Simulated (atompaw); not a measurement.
# LDA (PW92) PAW (atompaw) dataset for platinum, scalar-relativistic all-electron reference.

Input for atompaw 4.2.0.5:

```
Pt 78
LDA-PW scalarrelativistic loggrid 2001 logderivrange -2 5 176
6 6 5 4 0 0
6 0 1
6 1 0
5 2 9
0 0 0
c
c
c
c
c
v
c
c
c
c
v
c
c
v
c
2
3.00 2.45 2.50 1.95
y
2.45
n
y
2.5
n
y
0.05
n
modrrkj vanderbiltortho besselshape
3 0 troulliermartins
2.05
2.05
3.00
3.00
3.00
2.40
PWSCFOUT
UPFDX 0.0125d0 UPFXMIN -7.d0 UPFZMESH 78.d0
END
```

Command:

```bash
atompaw < Pt.input > Pt.log
```

The program printed (summary file):

```
[... start of the log left out ...]
   Valence                  :     -726.32139637984096

 PAW parameters:
       lmax =            2
         rc =    3.0124201792724921
        irc =         1523
   rc_shape =    2.4520543003421298
    rc_vloc =    2.5030449994816379
    rc_core =    1.9552635383324175
   Vloc: Norm-conserving Troullier-Martins with l= 3;e=   0.0000E+00
   Projector type: modified RKKJ projectors + Vanderbilt ortho.
   Bessel compensation charge shape zeroed at   2.4521E+00

 Number of basis functions     6
 No.   n  nodes  l      Energy         Cp coeff         Occ
  1    6    5    0   -0.4381749E+00 -0.2915900E+01  0.1000000E+01
  2  999    6    0    0.2450000E+01 -0.2307931E+00  0.0000000E+00
  3    6    4    1   -0.7033255E-01 -0.1037644E+03  0.0000000E+00
  4  999    5    1    0.2500000E+01 -0.3472871E+00  0.0000000E+00
  5    5    2    2   -0.4685816E+00  0.6822757E+01  0.9000000E+01
  6  999    3    2    0.5000000E-01  0.2225405E-02  0.0000000E+00

 Eigenvalues of overlap operator (in the basis of projectors):
    1       -1.23561133E-02
    2        1.66640997E-02
    3        3.01869194E-02
    4        1.55545452E+01
    5        2.55813316E+01
    6        8.72125470E+01

The overlap operator has at least one negative eigenvalue!
It might be not positive definite...
Program is stopping.
This probably means that your projectors are too similar
or that your PAW basis is incomplete.
Advice: try to change your input parameters (f.i. : reference energies).
```

The run stopped because the overlap operator built from these waves and projectors is not positive definite.

The run took about 20 s on one core of a shared server CPU.
